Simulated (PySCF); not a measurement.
**Gas-phase XPS of Cu(AsH3)(OMe), computed**

Species: Cu(AsH3)(OMe), CH6AsCuO (singlet state).
Z-matrix (Å and degrees, PBE0-D3(BJ)/def2-SVP geometry), rows numbered from 1:
```
Cu
As  1  2.2504
H   2  1.5116  1  119.33
H   2  1.5115  1  121.14  3  -120.57
H   2  1.5120  1  119.48  3   118.73
O   1  1.7832  2  176.80  3   132.88
C   6  1.3709  1  128.53  3   -53.77
H   7  1.1165  6  114.38  1   -63.56
H   7  1.1123  6  110.89  1   177.51
H   7  1.1160  6  114.55  1    58.35
```

Method: delta-SCF UKS SCAN, pcX-2 on the ionised atom (unc-x2c-TZVPall on a metal), pcseg-1 elsewhere, spin-free X2C (PySCF 2.14.0). Each binding energy is the total energy of the core-ionised species, with the hole localised on one atom, minus that of the ground state; both are solved self-consistently, so orbital relaxation is included.

Q: List the computed XPS lines with their assignment.

A: 
```
atom(s)  bonded to     level  binding energy (eV)  2p1/2 (eV)  count
     C7  O and 3 H      C 1s               290.76           –      1
     O6   C and Cu      O 1s               535.37           –      1
    Cu1   O and As  Cu 2p3/2               938.06      958.71      1
```

Q: Express the binding energy of C 1s of C7 in atomic units and per mole.

A: 290.76 eV = 10.6852 Eh = 28054 kJ/mol.

Q: Which effective nuclear charge Zeff reproduces each element's mean 1s value in the hydrogen-like formula E = 13.606 eV × Zeff²?

A: C (Z = 6): mean 290.8 eV, Zeff = 4.62, Z − Zeff = 1.38; O (Z = 8): mean 535.4 eV, Zeff = 6.27, Z − Zeff = 1.73. Means run over the listed sites, weighted by atom count.

For 2p shells one spin-free hole was relaxed; a mean-field spin–orbit operator and the ground-state splitting of the three 2p orbitals were then diagonalised within the shell. The shell's mean is (2 × 2p3/2 + 2p1/2)/3, and the degeneracies 2j + 1 give areas of 2:1. 2p1/2 minus 2p3/2 (ligand field included): Cu 20.65 eV. Satellites of the metal's 2p lines aren't described. No level of arsenic is listed. Geometry: PBE0-D3(BJ)/def2-SVP; no solvent, vibrations or thermal averaging. Metal 2p energies of this one-determinant scheme are less reliable than its 1s energies.

Run time: the PySCF run behind this (10 atoms in its input) took 24 s of wall time on one thread of Arm Neoverse V1, with a peak memory of 0.55 GiB. The host was shared, so the time is rough.
